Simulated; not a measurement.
```yaml
crystal:
  periodic: [false, false, false]
  atoms:
    - {symbol: F, position_ang: [1.147606, -1.632587, 0.551167]}
    - {symbol: C, position_ang: [0.610934, -0.484146, 0.183368]}
    - {symbol: C, position_ang: [-0.604357, 0.100382, -0.592877]}
    - {symbol: Cl, position_ang: [-1.564167, -0.559086, -1.828557]}
    - {symbol: B, position_ang: [-0.006931, 0.698860, 0.434642]}
    - {symbol: H, position_ang: [0.144278, 1.810564, 1.192884]}
basis:
  gaussian: {orbitals: def2-TZVP}
magnetization: {spin_polarized: true, initial_magnetization: 0}
hamiltonian: {xc: {name: r2SCANh}}
relax: {f_tol: 0.0001, max_steps: 2}
```

```sh
$ dft run in.yaml --threads 2 --pin off --events-out ev --progress --plain --max-ram 4352MiB
```

Output, abridged:

```
Functional definition: r2SCANh
985 factors; their error is unknown
mean field evaluation 1: about -17992.7502 eV, gradient 3.9e1 eV
mean field evaluation 2: about -17983.8306 eV, gradient 5.5e1 eV
mean field evaluation 4: about -18000.1783 eV, gradient 5.6e0 eV
mean field evaluation 8: about -18000.2959 eV, gradient 2.6e-1 eV
mean field evaluation 16: about -18000.2961 eV, gradient 2.2e-5 eV
mean field -18000.29610205 eV, -661.4986807114 hartree, gradient 2.2e-5 eV, S^2 0.000000; 0 other end points of the search recorded, 0 dependent functions left out
reference -18000.29611310 eV, -661.4986811176 hartree; 22, 22 occupied and 145, 145 virtual orbitals, 985 factors
relax step   1: F+E_penalty+E_count = -18000.29610205 eV  Δ(F+E_penalty+E_count) = +0.000e0 eV  max|allowed force component| = 1.041e1 eV/Å  Δτ_max = 0.0000 Å  (38 SCF iters, accepted)
985 factors; their error is unknown
mean field -18001.93636658 eV, -661.5589593212 hartree, gradient 1.3e-5 eV, S^2 0.000000; 0 other end points of the search recorded, 0 dependent functions left out
reference -18001.93637754 eV, -661.5589597240 hartree; 22, 22 occupied and 145, 145 virtual orbitals, 985 factors
relax step   2: F+E_penalty+E_count = -18001.93636658 eV  Δ(F+E_penalty+E_count) = -1.640e0 eV  max|allowed force component| = 4.086e0 eV/Å  Δτ_max = 0.1254 Å  (44 SCF iters, accepted)
Error: geometry relaxation did not converge after 2 steps: max|allowed force component| = 4.09e0 eV/Å (threshold 1.0e-4). Raise `relax.max_steps` over both its present limit and 2, loosen `relax.f_tol`, or start from a geometry closer to equilibrium. Where this run's directory can be resumed (`checkpoint.write`), a resume goes on for up to `relax.max_steps` more
```

In this input the relaxation is allowed too few steps for its threshold. No converged result was reached.

The run that failed lasted 20 s of wall time on 2 threads of Arm Neoverse V1. The host was shared, so the time is rough. The program was a development build.
